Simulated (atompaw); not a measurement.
Sr: variants of one PAW (atompaw) potential

Base potential:

atompaw 4.2.0.5 input, output lines left out:

```
Sr 38
LDA-PW scalarrelativistic loggrid 1500 logderivrange -5 5 251
5 5 4 0 0 0
5 1 0
4 2 0
0 0 0
c
c
c
v
v
c
c
v
v
c
v
2
2.80 2.75 2.05 1.45
n
n
y
1.55
n
custom rrkj vanderbiltortho sinc
bessel
2.25
2.80
2.05
2.80
2.80
2.80
```

Cutoffs, loose and tight: the cutoffs (Ry, on a coarse ladder) from which the occupation-weighted sum of valence levels, in a spherical-Bessel basis at the reference potential, stays within 10 and 1 mRy of its value at 400 Ry. They see the waves, projectors and local potential, not the compensation charge or the core. A dash means not determined.

| change | outcome | cutoff, loose | cutoff, tight | bound ghosts |
| --- | --- | --- | --- | --- |
| base | generated | 18 Ry | 30 Ry | none |
| wave 4p (bound): rc 2.05 bohr becomes 4p (bound): rc 1.48 bohr | failed: atompaw: The overlap operator has at least one negative eigenvalue! | – | – | – |
| wave 4p (bound): rc 2.05 bohr becomes 4p (bound): rc 1.64 bohr | failed: atompaw: The overlap operator has at least one negative eigenvalue! | – | – | – |
| wave 4p (bound): rc 2.05 bohr becomes 4p (bound): rc 1.88 bohr | failed: atompaw: The overlap operator has at least one negative eigenvalue! | – | – | – |
| wave 4p (bound): rc 2.05 bohr becomes 4p (bound): rc 2.02 bohr | generated | 18 Ry | 30 Ry | none |
| wave 4p (bound): rc 2.05 bohr becomes 4p (bound): rc 2.54 bohr | generated | 12 Ry | 21 Ry | none |
| wave 4p (bound): rc 2.05 bohr becomes 4p (bound): rc 2.70 bohr | generated | 12 Ry | 21 Ry | none |

Q: What comes out with this change to the base: wave 4p (bound): rc 2.05 bohr becomes 4p (bound): rc 2.40 bohr?

A: outcome: generated; cutoff, loose: 15 Ry; cutoff, tight: 25 Ry; bound ghosts: none.

Q: What comes out with this change to the base: wave 4p (bound): rc 2.05 bohr becomes 4p (bound): rc 2.20 bohr?

A: outcome: generated; cutoff, loose: 15 Ry; cutoff, tight: 30 Ry; bound ghosts: none.

Timing: 9 timed runs behind this (3 unconverged or failed) lasted 7.1 to 10 s of wall time each (median 7.9 s), on one thread (processor not recorded).
